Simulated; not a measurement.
Species: Bk3+. Configuration: [Rn] 5f8 (the NIST ground configuration). Calculated with a radial shooting solver on a logarithmic mesh with Libxc functionals: scalar-relativistic Kohn-Sham, r2SCAN, spin-unpolarised, spherical densities, finite nucleus; meta-GGA in the generalised Kohn-Sham scheme; Fermi nuclear charge, rms radius 5.82 fm (estimated from 0.836 A^(1/3) + 0.57 fm).

X-ray form factor f0, the Fourier transform of the density (f0(0) = 94):

sin(theta)/lambda (1/angstrom),f0 (electrons)
0.05,93.099
0.1,90.556
0.15,86.785
0.2,82.310
0.25,77.615
0.3,73.050
0.4,64.963
0.5,58.381
0.6,52.947
0.8,44.330
1,37.808
1.25,31.560
1.5,26.546
2,19.185

Time and hardware: the run behind this needed 0.16 s of wall time on one thread (processor not recorded).
